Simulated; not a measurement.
Start from `N[SiH](F)OCF` and change one atom or group to get `N[Si@@H](F)O[Si@@H](N)F`.

PBE0-D4/def2-TZVP geometries, multiplicity 1. Each molecule was computed in one conformer, which needn't be the lowest.

```json
{"property": "HOMO–LUMO gap (PBE/def2-TZVPP) / eV", "`N[SiH](F)OCF`": "6.69"}
{"property": "HOMO–LUMO gap (B3LYP/def2-TZVPP) / eV", "`N[SiH](F)OCF`": "8.41"}
{"property": "size of the dipole moment (B3LYP/def2-TZVPP) / D", "`N[SiH](F)OCF`": "2.47"}
{"property": "HOMO energy (PBE0/def2-TZVPP) / eV", "`N[SiH](F)OCF`": "-8.20"}
{"property": "LUMO energy (PBE/def2-TZVPP) / eV", "`N[SiH](F)OCF`": "0.00"}
{"property": "HOMO energy (PBE/def2-TZVPP) / eV", "`N[SiH](F)OCF`": "-6.69"}
```

Question: What does the change do to each property? (Best estimate.)

Answer: The calculation gave: 
| property | `N[Si@@H](F)O[Si@@H](N)F` | shift |
| --- | --- | --- |
| HOMO–LUMO gap (PBE/def2-TZVPP) / eV | 6.57 | -0.12 |
| HOMO–LUMO gap (B3LYP/def2-TZVPP) / eV | 8.29 | -0.12 |
| size of the dipole moment (B3LYP/def2-TZVPP) / D | 3.02 | 0.55 |
| HOMO energy (PBE0/def2-TZVPP) / eV | -8.03 | 0.17 |
| LUMO energy (PBE/def2-TZVPP) / eV | 0.05 | 0.05 |
| HOMO energy (PBE/def2-TZVPP) / eV | -6.52 | 0.17 |

With PBE0 the HOMO rises by 0.17 eV and the LUMO rises by 0.05 eV, so the gap narrows by about 0.12 eV. PBE moves the HOMO by 0.17 eV and ωB97M-V by 0.17 eV. Dipoles are sizes alone; their direction can turn.

B3LYP here is the variant with VWN-RPA as its local correlation; programs differ in this.

Positive LUMOs are unbound, so they and the gaps depend on the basis.

Wall times of runs on species here (11 to 13 atoms): PBE0-D4/def2-TZVPP single point (2 runs), 3.3 to 19 s each on 2 to 4 threads; wB97M-V/def2-TZVPP single point (2 runs), 12 to 44 s each on 2 to 4 threads; B97M-V/def2-TZVPP single point, 33 s on 2 threads; PBE0-D4/def2-TZVP relaxation (2 runs), 51 to 80 s each on 2 to 4 threads, plus one NVIDIA H100 GPU for one of the runs. The processor was Arm Neoverse V2 (where recorded). Some hosts and some GPUs were shared, and the program was a development build.
